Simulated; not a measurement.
PBE against PBE0 for H3O3Si (SMILES O[Si](O)O), multiplicity 2. Each level is taken at its own relaxed geometries (where no basis is named, def2-TZVP; DFT functionals carry a dispersion term only where D3 is named).

The structure compared is the lowest at PBE0 among those that both levels reach and that pass the checks made (modes over 15 cm⁻¹, clear bonding, no singlet with degenerate open orbitals and, where defined, T1 under 0.022 for singlets or 0.03 for open shells and <S²> within 0.1 of the pure value). Its geometry at PBE0:

```xyz
7

O     -1.3837    -0.6793    -0.1253
Si     0.0099     0.0153     0.3923
O      1.2683    -0.8657    -0.1844
O      0.1016     1.5230    -0.2485
H     -2.2032    -0.2459     0.1210
H      1.3204    -1.7826     0.0927
H      0.8867     2.0351    -0.0450
```
Charge 0, spin multiplicity 2.

```csv
quantity,PBE,PBE0,PBE − PBE0
planar Cs saddle (T-shaped at Si; imaginary mode out of plane) above the pyramidal C3 minimum (kcal/mol),20.7,24.6,-3.9
mean O–H bond (Å),0.971,0.959,+0.012
mean O–Si bond (Å),1.662,1.641,+0.021
highest mode (cm⁻¹),3745,3914,-170
harmonic zero-point energy (kcal/mol),25.34,26.35,-1.01
```

Energy differences are electronic, without zero-point terms. The ab initio and DFT runs are unrestricted. Only some starts were tried; other isomers or loose complexes may lie lower. Modes are matched by rank, not by symmetry. 

PBE0 is itself an approximate functional, so these are differences between two approximations. Differences are taken before rounding.
Like structures have the same bonds, angles within 12° and torsions within 30°; open shells and d-metal species must also agree within 0.045 Å and 12 % in the top mode, and such a diatomic may not be both longer by over 0.015 Å and stiffer by over 3 % at one level, to screen out the grossest mismatches of electronic state.
Bonds are judged by distance (1.2 times the sum of covalent radii, 1.32 for bridging hydrogen, 1.5 where pieces are held stiffly; atoms across a flat four-ring of two O, N, S or halogen bridges, and doubly bridged s-block atoms, are not joined).
